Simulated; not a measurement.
PBE against PBE0 for Si(Me)2(OMe)2, multiplicity 1. Each level is taken at its own relaxed geometries (where no basis is named, def2-SVP; DFT functionals carry a dispersion term only where D3 is named).

The structure compared is the lowest at PBE0 among those that both levels reach and that pass the checks made (modes over 15 cm⁻¹, clear bonding, no singlet with degenerate open orbitals and, where defined, T1 under 0.022 for singlets or 0.03 for open shells and <S²> within 0.1 of the pure value). Its geometry at PBE0:

```xyz
19

C      2.1349    -0.7713     0.7455
O      1.5404     0.3556     0.1788
Si    -0.0369     0.5386    -0.3310
C     -0.4715    -0.8255    -1.5407
C     -0.1378     2.2430    -1.0537
O     -1.1040     0.5118     0.9504
C     -1.5719    -0.5853     1.6727
H      3.2304    -0.6568     0.7139
H      1.8838    -1.7054     0.2073
H      1.8450    -0.9034     1.8043
H      0.1890    -0.7814    -2.4210
H     -1.5102    -0.7191    -1.8913
H     -0.3708    -1.8315    -1.1033
H      0.1009     2.9920    -0.2836
H     -1.1496     2.4518    -1.4324
H      0.5780     2.3627    -1.8809
H     -2.4697    -0.2890     2.2389
H     -1.8543    -1.4360     1.0239
H     -0.8259    -0.9512     2.4023
```
Charge 0, spin multiplicity 1.

```tsv
quantity	PBE	PBE0	PBE − PBE0
mean C–H bond (Å)	1.111	1.103	+0.009
mean C–Si bond (Å)	1.877	1.864	+0.012
mean O–C bond (Å)	1.408	1.394	+0.014
mean O–Si bond (Å)	1.686	1.668	+0.018
highest mode (cm⁻¹)	3088	3175	-87
harmonic zero-point energy (kcal/mol)	96.43	99.72	-3.29
```

The ab initio and DFT runs are restricted. PBE started from a stationary point reached with GFN2-xTB; PBE0 started from a stationary point reached with GFN2-xTB. Only some starts were tried; other isomers or loose complexes may lie lower. Modes are matched by rank, not by symmetry. 

PBE0 is itself an approximate functional, so these are differences between two approximations. Differences are taken before rounding.
Bonds are judged by distance (1.2 times the sum of covalent radii, 1.32 for bridging hydrogen, 1.5 where pieces are held stiffly; atoms across a flat four-ring of two O, N, S or halogen bridges, and doubly bridged s-block atoms, are not joined).
